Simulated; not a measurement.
`C[Se][AlH2]` + `CC[BH][GeH3]` → `CC[Se]C` + `[AlH2][BH][GeH3]`  (redistribution)

Isolated molecules relaxed with PBE0-D4/def2-TZVP; ΔE leaves out vibrations. CCSD(T)/CBS is the MP2 limit (def2-TZVPP, def2-QZVPP) plus CCSD(T) − MP2 in def2-TZVPP, frozen cores. Functionals use def2-TZVPP. B3LYP here is the variant with VWN-RPA as its local correlation; programs differ in this. For Ge, Se outer-core shells are correlated without core-valence functions, which leaves a few kJ/mol of doubt a bond. Scalar relativity is left out up to krypton. One conformer a species, not always the lowest.

```csv
level,ΔE (kJ/mol),difference from CCSD(T)/CBS
r2SCAN-D4,187.7,4.7
PBE0-D4,183.5,0.5
B3LYP-D4,183.0,0.0
ωB97X-V,180.8,-2.2
ωB97M-V,187.8,4.8
B2PLYP,183.8,0.8
PBE0,182.4,-0.6
B3LYP,181.4,-1.6
HF/def2-TZVPP,183.5,0.5
CCSD/def2-TZVPP,178.7,-4.3
CCSD(T)/def2-TZVPP,178.9,-4.1
HF/def2-QZVPP,182.9,-0.1
MP2/def2-QZVPP,189.1,6.1
SCS-MP2/def2-QZVPP,183.2,0.2
MP2/CBS(def2),191.1,8.1
CCSD/CBS(def2),182.7,-0.3
CCSD(T)/CBS,183.0,0
```

Largest T1 diagnostic among the species: 0.013.

From PBE to PBE0 (25 % exact exchange), in def2-TZVPP and without D4, ΔE moves by +4.2 kJ/mol.

CCSD(T)/CBS has its own doubt, a few kJ/mol and more with outer-core shells, so smaller differences from it don't rank the levels.

Wall times of runs on species here (8 to 13 atoms): PBE0-D4/def2-TZVPP single point (4 runs), 2.6 to 3.6 s each on 2 to 4 threads; CCSD(T)/def2-TZVPP single point (4 runs), 3.3 s to 4.3 min each on 2 to 4 threads, plus one NVIDIA H100 GPU for one of the runs. The processor was Arm Neoverse V1 (where recorded). Some hosts and some GPUs were shared, so the times are rough. The program was a development build.
